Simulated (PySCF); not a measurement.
A fit for the ¹⁷O shielding

GIAO PBE0/pcSseg-1 on GFN2-xTB geometries (PySCF 2.14, gas phase, non-relativistic):

```tsv
SMILES	HOMO–LUMO gap (eV)	σ(O) (ppm)
O=C1C=C(C/C=C\Cl)C[SiH2]1	4.78	-485.4
C=CCC1=CC(=O)CC1	5.68	-285.5
C=CCC1=CC(=O)[SiH2]C1	4.81	-483.9
C=CCCC1=CC(=O)[SiH2]C1	4.87	-478.0
C=C[SiH2]CC1=CC(=O)[SiH2]C1	4.81	-460.4
CCCC1=CC(=O)[SiH2]C1	4.87	-474.8
C=C[SiH2]C1=CC(=O)[SiH2]C1	4.54	-507.8
C=CCC1=CC(=O)[SiH2][SiH2]1	4.69	-503.3
C=CCC1=C(F)C(=O)[SiH2]C1	4.91	-472.2
```

Q: Fit σ(O) as a line in the HOMO–LUMO gap. How well does it hold?

A: σ = -1473.3 + 207.2 x, with x in eV; correlation +0.98, rms deviation 13.4 ppm, largest 24.8 ppm at `C=C[SiH2]C1=CC(=O)[SiH2]C1`. A larger gap weakens the paramagnetic term, which raises σ.

Q: A further member, `C=CCC1=CC(=O)[SiH2][SiH2]C1`, has x = 4.80. What does the line predict, and what does the calculation give?

A: The line gives -478.7 ppm; the calculation -505.2 ppm, a difference of -26.5 ppm, outside the usual scatter of the fit.

Timing: 10 timed runs behind this (PBE0/pcSseg-1 NMR shielding; inputs of 19 to 22 atoms) took 28 s to 4 min of wall time each (median 64 s), on one thread of Intel Xeon 6975P-C or Intel Xeon at 2.5 GHz. The hosts were shared with other jobs.
